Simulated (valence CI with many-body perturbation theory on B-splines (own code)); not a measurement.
**Forbidden lines of Hs XXVIII**

Method: valence CI with perturbative core correlation (CI+MBPT): three valence electrons over a frozen Dirac-Fock core [Xe] 4f14 5d10, radial functions for each j: 7 s, 7 p, 7 d, 7 f, 4 g, 2 h, with the one-electron correlation potential Σ1 (screened to all orders), the two-electron term Σ2, the three-electron term Σ3, Breit, model QED; selected single and double excitations, second order for the rest, scaled by the run's own slope (own B-spline code, finite nucleus).

No measured spectrum was set against this ion. As an estimate, large intervals hold to a few tenths of a per cent, small ones and those within an open d or f shell to about a per cent. Excitations out of the core, of the other parity, are not computed and may begin above about 146 eV (a cautious bound); beyond it only levels of the ground parity were kept, without lifetimes. The start configuration was taken from a lighter ion of the sequence.

Lines 1 to 50 of 109 in falling wavelength, among levels below 146.02 eV, chosen from the decays that carry over 1 % of a level's rate. Wavelengths and rates use the calculated energies. Electric multipoles are in the length gauge, E1 and E2 with the static RPA response of the core. Weak lines are less certain than strong ones. Lines between different terms over intervals too small for the method are left out, as are lines whose strength nearly cancels. Where a level lies close to another of its J and parity, the split of strength between their lines is uncertain.

Levels are named by their leading jj configuration (3d3/2^4 stands for four electrons in 3d with j = 3/2), which in mixed levels can hold well under half, so a name can repeat and another be missing. Letters in brackets count levels of one name in rising energy.

```tsv
λ vac (Å)	Upper	Lower	Type	A (s⁻¹)	Branch %
11340	(5f5/2^2 6s) J=9/2	(5f5/2^2 6s) J=7/2	M1	1.62e+01	1.4
9855	(5f5/2^2 5f7/2) J=7/2 [a]	(5f5/2^2 5f7/2) J=9/2 [a]	M1	1.45e+01	1.8
7815	(5f5/2^2 5f7/2) J=15/2	(5f5/2^2 5f7/2) J=13/2	M1	2.27e+01	100.0
7103	(5f5/2^3) J=5/2	(5f5/2^3) J=3/2	M1	3.19e+00	80.7
6677	(5f5/2 5f7/2^2) J=15/2	(5f5/2 5f7/2^2) J=13/2 [a]	M1	2.45e+01	1.1
4661	(5f5/2^2 5f7/2) J=13/2	(5f5/2^2 5f7/2) J=11/2 [a]	M1	2.01e+02	99.9
3909	(5f5/2 5f7/2 6s) J=13/2	(5f5/2 5f7/2 6s) J=11/2 [a]	M1	2.92e+02	10.8
3905	(5f5/2 5f7/2^2) J=17/2	(5f5/2 5f7/2^2) J=15/2	M1	9.85e+01	7.3
3428	(5f5/2^2 5f7/2) J=5/2 [a]	(5f5/2^3) J=5/2	M1	8.90e+01	2.9
3370	(5f5/2^2 5f7/2) J=3/2 [a]	(5f5/2^3) J=5/2	M1	5.40e+01	3.0
3364	(5f5/2^2 5f7/2) J=11/2 [b]	(5f5/2^2 5f7/2) J=9/2 [a]	M1	6.27e+01	1.8
3226	(5f5/2 5f7/2^2) J=11/2 [a]	(5f5/2^2 5f7/2) J=11/2 [b]	M1	8.74e+01	1.9
3172	(5f5/2^2 5f7/2) J=7/2 [a]	(5f5/2^3) J=5/2	M1	2.11e+01	2.7
2767	(5f5/2^2 5f7/2) J=9/2 [b]	(5f5/2^2 5f7/2) J=9/2 [a]	M1	1.20e+02	1.5
2735	(5f5/2 5f7/2^2) J=9/2 [b]	(5f5/2^2 5f7/2) J=9/2 [b]	M1	5.98e+02	1.6
2730	(5f5/2 5f7/2^2) J=13/2 [a]	(5f5/2^2 5f7/2) J=13/2	M1	3.95e+02	8.0
2707	(5f5/2 5f7/2^2) J=13/2 [b]	(5f5/2 5f7/2^2) J=13/2 [a]	M1	7.63e+01	1.3
2700	(5f5/2 5f7/2 6s) J=7/2 [a]	(5f5/2^2 6s) J=5/2	M1	9.51e+02	7.3
2634	(5f7/2^2 6s) J=13/2	(5f5/2 5f7/2 6s) J=13/2	M1	4.15e+02	1.2
2616	(5f5/2^3) J=5/2	(5f5/2^3) J=9/2	E2	3.79e-01	9.6
2577	(5f5/2 5f7/2^2) J=15/2	(5f5/2^2 5f7/2) J=15/2	M1	8.98e+02	39.6
2451	(5f5/2^2 5f7/2) J=7/2 [b]	(5f5/2^3) J=5/2	M1	1.78e+03	57.3
2434	(5f5/2 5f7/2^2) J=11/2 [b]	(5f5/2^2 5f7/2) J=9/2 [b]	M1	3.70e+02	1.1
2366	(5f5/2 5f7/2^2) J=5/2 [a]	(5f5/2^2 5f7/2) J=3/2 [b]	M1	2.76e+02	1.3
2312	(5f5/2^2 5f7/2) J=5/2 [a]	(5f5/2^3) J=3/2	M1	1.43e+03	46.3
2286	(5f5/2^2 5f7/2) J=3/2 [a]	(5f5/2^3) J=3/2	M1	1.32e+03	74.3
2284	(5f5/2^2 5f7/2) J=11/2 [b]	(5f5/2^2 5f7/2) J=11/2 [a]	M1	4.82e+01	1.4
2235	(5f5/2 5f7/2 6s) J=11/2 [a]	(5f5/2^2 6s) J=9/2	M1	2.43e+03	65.5
2230	(5f7/2^2 6s) J=9/2	(5f5/2 5f7/2 6s) J=7/2 [b]	M1	6.58e+02	2.2
2196	(5f5/2^2 5f7/2) J=11/2 [a]	(5f5/2^3) J=9/2	M1	2.96e+03	99.9
2188	(5f5/2 5f7/2^2) J=9/2 [a]	(5f5/2^2 5f7/2) J=7/2 [a]	M1	9.64e+02	6.9
2184	(5f5/2 5f7/2^2) J=9/2 [c]	(5f5/2 5f7/2^2) J=7/2 [a]	M1	4.76e+02	1.1
2177	(5f5/2^2 5f7/2) J=7/2 [c]	(5f5/2^2 5f7/2) J=5/2 [b]	M1	7.88e+02	1.7
2122	(5f5/2 5f7/2^2) J=7/2 [a]	(5f5/2^2 5f7/2) J=7/2 [a]	M1	4.34e+02	2.7
2105	(5f5/2 5f7/2^2) J=11/2 [b]	(5f5/2^2 5f7/2) J=11/2 [b]	M1	1.27e+03	3.9
2095	(5f7/2^3) J=15/2	(5f5/2 5f7/2^2) J=15/2	M1	1.39e+03	17.3
2088	(5f5/2 5f7/2 6s) J=9/2 [a]	(5f5/2^2 6s) J=9/2	M1	1.09e+02	3.2
2077	(5f7/2^3) J=11/2	(5f5/2 5f7/2^2) J=11/2 [b]	M1	1.11e+03	1.1
2072	(5f5/2 5f7/2^2) J=1/2	(5f5/2^2 5f7/2) J=3/2 [b]	M1	1.84e+03	3.7
2052	(5f7/2^3) J=3/2	(5f5/2 5f7/2^2) J=1/2	M1	7.09e+02	1.6
2026	(5f7/2^2 6s) J=9/2	(5f5/2 5f7/2 6s) J=9/2 [b]	M1	9.74e+02	3.2
2021	(5f5/2 5f7/2^2) J=7/2 [a]	(5f5/2^2 5f7/2) J=5/2 [a]	M1	1.77e+03	10.9
2006	(5f5/2^2 5f7/2) J=3/2 [b]	(5f5/2^3) J=5/2	M1	6.06e+02	6.0
1999	(5f5/2^2 5f7/2) J=5/2 [b]	(5f5/2^3) J=5/2	M1	9.94e+02	37.0
1951	(5f5/2 5f7/2^2) J=13/2 [b]	(5f5/2^2 5f7/2) J=11/2 [b]	M1	5.68e+02	9.5
1949	(5f5/2 5f7/2^2) J=5/2 [a]	(5f5/2^2 5f7/2) J=7/2 [b]	M1	3.69e+02	1.8
1938	(5f5/2 5f7/2^2) J=15/2	(5f5/2^2 5f7/2) J=13/2	M1	1.33e+03	58.6
1899	(5f5/2 5f7/2 6s) J=5/2 [a]	(5f5/2^2 6s) J=3/2	M1	1.77e+03	8.0
1899	(5f7/2^3) J=11/2	(5f5/2 5f7/2^2) J=9/2 [b]	M1	1.58e+03	1.6
1877	(5f5/2 5f7/2^2) J=9/2 [b]	(5f5/2^2 5f7/2) J=7/2 [b]	M1	2.31e+03	6.1
```

Run time: the run behind this needed 3.3 min on one thread of Arm Neoverse N1. The host was shared, so the time is rough.
